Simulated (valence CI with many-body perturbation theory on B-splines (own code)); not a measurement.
**Al: what the settings do**

Computed by configuration interaction combined with many-body perturbation theory (CI+MBPT): three valence electrons over a frozen Dirac-Fock core [Ne], radial functions for each j: 6 s, 6 p, 5 d, 3 f, 1 g, with the one-electron correlation potential Σ1 (screened to all orders), the two-electron term Σ2, the three-electron term Σ3, Breit, model QED; selected single and double excitations, second order for the rest, scaled by the run's own slope (own B-spline code, finite nucleus).

Set against measurement, 14 paired levels are off by 72 cm⁻¹ on average, the worst by 161.

The reference run has the lowest level 3s2 3p 2P°_1/2 and an ionisation energy of 5.98297 eV. Its largest variational space holds 5197 state functions.

Names give the largest LS component (configuration and term), which can be under half, so a name can repeat, a term be missing and a line seem to break the LS rules; names also repeat where a configuration has a term twice.

Changed runs:
A. scale of Σ1 1 → 0.8
B. hole-hole ladder in Σ2 on → off
C. scale of Σ2 1 → 0
D. cutoff of virtual states (hartree) 338 → 0.5 (bad on purpose)

Excitation energies of the reference run in cm⁻¹, and shifts in cm⁻¹:

| Level | Reference | A | B | C | D |
| --- | --- | --- | --- | --- | --- |
| 3s2 3p 2P°_3/2 | 112 | -1.4 | 0 | +1.1 | -3.9 |
| 3s2 4s 2S_1/2 | 25359 | -83 | -6.6 | +471 | -163 |
| 3s 3p2 4P_1/2 | 28860 | -138 | -4.9 | -268 | -698 |
| 3s 3p2 4P_3/2 | 28906 | -138 | -4.9 | -268 | -700 |
| 3s 3p2 4P_5/2 | 28982 | -139 | -4.9 | -267 | -703 |
| 3s2 3d 2D_3/2 | 32484 | -123 | -5.9 | +294 | -462 |
| 3s2 3d 2D_5/2 | 32485 | -123 | -5.9 | +295 | -462 |
| 3s2 4p 2P°_1/2 | 32951 | -96 | -6.4 | +462 | -227 |
| 3s2 4p 2P°_3/2 | 32967 | -96 | -6.4 | +462 | -227 |
| 3s2 5s 2S_1/2 | 37639 | -103 | -7.0 | +555 | -209 |
| 3s2 4d 2D_3/2 | 39076 | -121 | -5.8 | +359 | -412 |
| 3s2 4d 2D_5/2 | 39080 | -121 | -5.8 | +360 | -411 |
| Ionisation energy (eV) | 5.98297 | -0.01388 | -0.00089 | +0.06447 | -0.03257 |

Run times: 5 timed runs behind this took 8.3 to 12 s of wall time each (median 11 s), on one thread of Arm Neoverse V2. The hosts were shared with other jobs, which can slow a run.
